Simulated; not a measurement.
A set of 12 reactions (ligand exchange), with CCSD(T)/CBS values in kJ/mol:

| reaction | ΔE |
| --- | --- |
| `C=C(N)S[SiH3]` + `O[Si]O` → `O[Si]O[SiH3]` + `C=C(N)S` | -34.6 |
| `CO[Si](C)(F)[GeH3]` + `O[SiH2]F` → `F[SiH2][O][GeH3]` + `CO[SiH](C)F` | -29.0 |
| `[GeH3][GeH2][GeH2][GeH2][GeH2][GeH3]` + `O[SiH](F)F` → `F[SiH](F)[O][GeH3]` + `[GeH3][GeH2][GeH2][GeH2][GeH3]` | 3.1 |
| `FC(F)[SiH2][SiH3]` + CH₃OH → `CO[SiH3]` + `FC(F)[SiH3]` | -82.5 |
| `F[SiH]1CB1[SiH3]` + `NC([SiH3])S` → `NC([SiH3])S[SiH3]` + `F[SiH]1BC1` | -40.1 |
| `[F][Ga]([F])[SeH]` + HCl → `[F][Ga]([F])[Cl]` + H₂Se | 3.5 |
| `[OH][Ga]([OH])[SH]` + HBr → `[OH][Ga]([OH])[Br]` + H₂S | -35.6 |
| `[SiH3]BCl` + `CN[SiH3]` → `CN([SiH3])B[SiH3]` + HCl | -52.1 |
| `[SiH3][NH][AlH][Cl]` + `BCO` → `BC[O][AlH][Cl]` + `N[SiH3]` | -30.4 |
| `C[C](O)([AlH2])[SiH3]` + `C=C[SiH2]S` → `C=C[SiH2][S][AlH2]` + `CC(O)[SiH3]` | -148.7 |
| `C[SiH2][AlH][O][SiH3]` + `[OH][SbH2]` → `[SiH3][O][SbH2]` + `C[SiH2][AlH][OH]` | 8.9 |
| `CO[SiH2][SiH](O)F` + `CC(=O)O` → `CO[SiH2]OC(C)=O` + `O[SiH2]F` | -120.9 |

Isolated molecules relaxed with PBE0-D4/def2-TZVP; ΔE leaves out vibrations. CCSD(T)/CBS adds triple-zeta CCSD(T) − MP2 to the extrapolated MP2 energy (def2 sets, frozen cores). This one scheme is used for every species. DFT in def2-TZVPP. B3LYP here is the variant with VWN-RPA as its local correlation; programs differ in this. def2 core potentials past Kr. For Br, Ga, Ge, Sb, Se outer-core shells are correlated without core-valence functions, which leaves a few kJ/mol of doubt a bond. Scalar relativity is left out up to krypton. Each species was taken in one conformer, which may not be the lowest. Close contacts that the SMILES don't draw, and that count in the energies: O···B 1.68 Å in `BCO`.

**Question.** Give the mean, mean absolute and largest difference (level minus CCSD(T)/CBS, kJ/mol) for: B3LYP-D4, ωB97X-V, B2PLYP, r2SCAN, B3LYP, HF/def2-TZVPP, MP2/def2-TZVPP, CCSD/def2-TZVPP, CCSD(T)/def2-TZVPP, HF/def2-QZVPP, MP2/def2-QZVPP, SCS-MP2/def2-QZVPP, HF/CBS(def2), MP2/CBS(def2). (An estimate is asked.)

**Answer.** Computed: 
| level | mean | mean absolute | largest |
| --- | --- | --- | --- |
| B3LYP-D4 | -0.7 | 3.2 | -10.8 |
| ωB97X-V | -0.6 | 3.6 | -8.2 |
| B2PLYP | -2.9 | 4.6 | -9.9 |
| r2SCAN | 1.7 | 3.1 | 7.9 |
| B3LYP | -1.4 | 6.3 | 13.7 |
| HF/def2-TZVPP | -15.9 | 20.4 | -36.5 |
| MP2/def2-TZVPP | -2.5 | 3.5 | -8.7 |
| CCSD/def2-TZVPP | -2.6 | 3.8 | -7.9 |
| CCSD(T)/def2-TZVPP | -0.8 | 2.6 | 4.9 |
| HF/def2-QZVPP | -17.1 | 21.6 | -40.2 |
| MP2/def2-QZVPP | -2.4 | 3.2 | -9.1 |
| SCS-MP2/def2-QZVPP | -5.5 | 6.0 | -14.7 |
| HF/CBS(def2) | -17.3 | 21.8 | -40.7 |
| MP2/CBS(def2) | -1.7 | 3.3 | -8.2 |

The largest T1 diagnostic in the set is 0.015, for `O[Si]O` (customary mark 0.02).

CCSD(T)/CBS is a level of theory with its own doubt, and the functionals carry their triple-zeta basis error, so these figures describe this set and don't rank the functionals.

Wall times of runs on species here (2 to 20 atoms): PBE0-D4/def2-TZVPP single point (46 runs), 0.2 to 13 s each on 2 to 11 threads, plus one NVIDIA H100 GPU for 6 of the runs; wB97X-V/def2-TZVPP single point (46 runs), 0.45 to 18 s each on 2 to 11 threads, plus one NVIDIA H100 GPU for 6 of the runs; PBE0-D4/def2-TZVP relaxation (46 runs), 0.6 s to 2.2 min each on 2 to 11 threads, plus one NVIDIA H100 GPU for 6 of the runs; PBE0-D4/def2-TZVP vibrational analysis (33 runs), 1.5 s to 4.8 min each on 2 to 4 threads, plus one NVIDIA H100 GPU for one of the runs. They ran on various AMD EPYC, Arm Neoverse and Intel Xeon processors (where recorded). Some hosts and some GPUs were shared, so the times are rough. The program was a development build.
